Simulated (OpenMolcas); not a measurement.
# Pa4+: moving the ligands

Pa4+ with 6 ligands (fluoride) in tetragonal octahedral coordination (D4h) at 2.21 Å, the axial distance 2.144 Å. A charge of +0.333 e stands 3.2 Å behind each ligand. Ligand basis ANO-RCC-VDZP.

```
Program             : OpenMolcas 26.06
Method              : CASSCF
Basis               : ANO-RCC-VDZP [8s7p5d3f1g]
Scalar Hamiltonian  : DKH2, point nucleus
Active space        : 1 electron in 7 orbitals (5f)
State averaging     : 2S+1 = 2 odd, 7 roots
Spin-orbit coupling : state interaction with AMFI integrals over the reference wave functions
```

Runs around this geometry, states (labels of D4, the rotations of D4h). Energies in cm-1 above the lowest state or level, χT in cm3 K/mol.

```
R (Å)  Ground state  First state of that spin  First gap with spin-orbit (degeneracies)  Width of lowest J  χT at 300 K
  2.1           2B1                  2B2 3657                               4571 (2, 2)                           0.098
 2.21           2B1                  2B2 2561                               3405 (2, 2)               3810        0.152
 2.28           2B1                  2B2 2083                               2849 (2, 2)               3235        0.186
```

No measured value stands beside these numbers; the geometry is a model, was not optimised and need not be the one that this ion takes.

Timing: 3 timed runs behind this (inputs of 7 atoms) needed 16 s of wall time each, on one thread of Arm Neoverse V2. Launch command: `OMP_NUM_THREADS=1 MOLCAS_MEM=2457 MOLCAS_PROJECT=a pymolcas a.inp > a.log`. The hosts were shared with other jobs, which can slow a run.
